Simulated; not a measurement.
Ba I, configuration [Kr] 4d10 5s1 5p6 6s2 6p1 (not the ground configuration).

All-electron calculation, non-relativistic Kohn-Sham, TPSS, spin-polarised, spherical densities, point nucleus; open shells are filled with parallel spins first (spin-orbit coupling, left out, can overturn this in heavy ions); meta-GGA in the generalised Kohn-Sham scheme; relativity is left out, which matters for an element this heavy. Program: a radial shooting solver on a logarithmic mesh with Libxc functionals.

Energy parts (Ry):
part                       energy
total                 -15769.4389
kinetic                15764.1060
electron-nucleus      -37319.4315
Hartree                 6168.1559
exchange-correlation    -382.2694

Orbitals (lengths in bohr, moments of r in powers of bohr; <r^-3> diverges for s and p1/2; r(max) is where P^2 peaks):
| orbital | occ. | eigenvalue (Ry) | r(max) | <r^-3> | <1/r> | <r> |
|---|---|---|---|---|---|---|
| 1s up | 1 | -2617.002 | 0.01797 | - | 55.48 | 0.02712 |
| 1s down | 1 | -2616.996 | 0.01797 | - | 55.48 | 0.02712 |
| 2s up | 1 | -402.8985 | 0.09896 | - | 12.78 | 0.1164 |
| 2s down | 1 | -402.8948 | 0.09896 | - | 12.78 | 0.1164 |
| 2p up | 3 | -379.9995 | 0.07731 | 5834 | 12.79 | 0.09900 |
| 2p down | 3 | -379.9953 | 0.07731 | 5834 | 12.79 | 0.09900 |
| 3s up | 1 | -85.55941 | 0.2797 | - | 4.715 | 0.3060 |
| 3s down | 1 | -85.55483 | 0.2797 | - | 4.715 | 0.3060 |
| 3p up | 3 | -75.76072 | 0.2666 | 1122 | 4.641 | 0.2963 |
| 3p down | 3 | -75.75560 | 0.2666 | 1122 | 4.641 | 0.2962 |
| 3d up | 5 | -57.60053 | 0.2162 | 185.2 | 4.515 | 0.2671 |
| 3d down | 5 | -57.59540 | 0.2162 | 185.2 | 4.515 | 0.2671 |
| 4s up | 1 | -17.19049 | 0.6522 | - | 1.968 | 0.7033 |
| 4s down | 1 | -17.17939 | 0.6524 | - | 1.968 | 0.7033 |
| 4p up | 3 | -13.60757 | 0.6651 | 232.7 | 1.873 | 0.7279 |
| 4p down | 3 | -13.59557 | 0.6653 | 232.6 | 1.873 | 0.7277 |
| 4d up | 5 | -7.39506 | 0.6918 | 31.31 | 1.660 | 0.7950 |
| 4d down | 5 | -7.37835 | 0.6919 | 31.37 | 1.662 | 0.7938 |
| 5s up | 1 | -2.75056 | 1.521 | - | 0.7798 | 1.674 |
| 5s down | 0 | -2.67116 | 1.525 | - | 0.7774 | 1.681 |
| 5p up | 3 | -1.78645 | 1.658 | 34.52 | 0.6952 | 1.867 |
| 5p down | 3 | -1.71653 | 1.667 | 33.90 | 0.6898 | 1.880 |
| 6s up | 1 | -0.35179 | 3.980 | - | 0.2785 | 4.454 |
| 6s down | 1 | -0.30824 | 3.951 | - | 0.2793 | 4.488 |
| 6p up | 1 | -0.18161 | 4.669 | 3.315 | 0.2313 | 5.341 |
| 6p down | 0 | -0.14222 | 4.847 | 3.121 | 0.2232 | 5.568 |

The highest occupied level is 6p up at -2.471 eV. The configuration is held as typed, so some empty levels lie below it. The spin density at the nucleus is 45.17 e/bohr^3 (1s 0.20, 2s 0.09, 3s 0.05, 4s 0.16, 5s 44.90, 6s -0.23). The electron density at the nucleus is 1.243e+05 e/bohr^3. Spin moment in Bohr magnetons: 2. The density falls to 0.001 e/bohr^3 at r = 5.97 bohr. Summed over all electrons, <r^2> = 117.5 bohr^2, which gives a Langevin (diamagnetic) susceptibility term of -93 x 10^-6 cm^3/mol. Virial ratio -V/T = 2.00034.

Cost: the calculation behind this took 0.21 s (wall time) on one thread (processor not recorded).
